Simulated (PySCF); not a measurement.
C₆ coefficients of unlike pairs at PBE

Calculated with PySCF 2.14 from the dipole response of each species, C₆(A,B) = (3/π) ∫ α_A(iu) α_B(iu) du, in atomic units, from isotropic polarisabilities. For ions this is the dispersion term alone; charge-induced terms of lower order in 1/R come first.

```csv
species,configuration,basis,relativity,α (bohr³),C₆ (like pair)
Si³⁺,[Ne] 3s1 (2S),"x2c-TZVPPall with one added diffuse shell each of s, p, d type (6s6p4d1f)",spin-free X2C,7.094,13.42
Si,[Ne] 3s2 3p2 (3P),aug-cc-pV(D+d)Z (5s4p3d),none,39.49,328.9
At⁺,[Xe] 4f14 5d10 6s2 6p4 (3P),def2-QZVPPD with the def2 core potential (60 electrons) (8s7p5d4f1g),core potential,24.62,247.3
B,[He] 2s2 2p1 (2P),aug-cc-pwCVQZ (9s8p6d4f2g),none,23.78,116.7
```

Problem. Estimate C₆ for B with Si.

Solution. The integral gives 195.8. The combination rule 2 C_A C_B / (C_A α_B/α_A + C_B α_A/α_B) gives 195.9 and the geometric mean 195.9.

No spin-orbit coupling is included, so At⁺, close to jj coupling, stand for model states.

The other pairs:

| pair | C₆ |
| --- | --- |
| B, At⁺ | 160.9 |
| Si, Si³⁺ | 65.92 |
| At⁺, Si | 269.8 |
| At⁺, Si³⁺ | 56.26 |
| B, Si³⁺ | 39.27 |
